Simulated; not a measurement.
Molecule: sum formula H₉O₄F, charge 0, multiplicity 1. 
Coordinates optimised at B3LYP-D3(BJ)/def2-TZVP:
SMILES: F.O.O.O.O
```xyz
14

F      0.9727     1.3683    -1.4340
H     -0.0002     1.3593    -1.2700
O     -1.8006    -0.0199     1.3232
H     -1.1141    -0.7353     1.3400
H     -1.7328     0.4326     2.1693
O      2.0889    -0.8161    -0.3025
H      1.7377    -0.0358    -0.7789
H      2.9345    -0.5450     0.0671
O     -1.4388     1.2465    -0.9742
H     -1.6285     0.8231    -0.0925
H     -1.9799     2.0376    -1.0479
O      0.1688    -1.8392     1.3027
H     -0.0241    -2.7255     0.9824
H      0.9068    -1.4971     0.7425
```
Charge 0, spin multiplicity 1.

Wanted: vertical triplet-singlet gap (E(triplet) - E(singlet); each state is the SCF solution reached for its spin), in kJ/mol. Cores are frozen in the correlated levels unless marked. Open shells are spin-unrestricted. Spin-orbit coupling is left out. Non-relativistic. Basis-set limits of correlation are two-point, X^-3; Hartree-Fock from the larger set. The bracket is a focal-point correction in the basis named.

```tsv
level	program	vertical triplet-singlet gap (kJ/mol)
HF/aug-cc-pVTZ	unnamed code	636.0
SVWN5/def2-TZVPD	unnamed code	648.0
BHLYP/def2-TZVPD	unnamed code	733.6
CAM-B3LYP/def2-TZVPD	unnamed code	751.8
wB97X-V/def2-TZVPD	unnamed code	768.9
B2PLYP/def2-TZVPD	unnamed code	755.6
SCS-MP2/aug-cc-pVTZ	unnamed code	780.1
CCSD/aug-cc-pVDZ	unnamed code	741.3
RI-MP2/CBS(aug-cc-pVTZ,aug-cc-pVQZ)+[CCSD(T)-MP2]/aug-cc-pVDZ	unnamed code	765.5
RI-MP2/CBS(aug-cc-pVTZ,aug-cc-pVQZ)+[CCSD(T)-MP2]/aug-cc-pVTZ	unnamed code	764.7
```
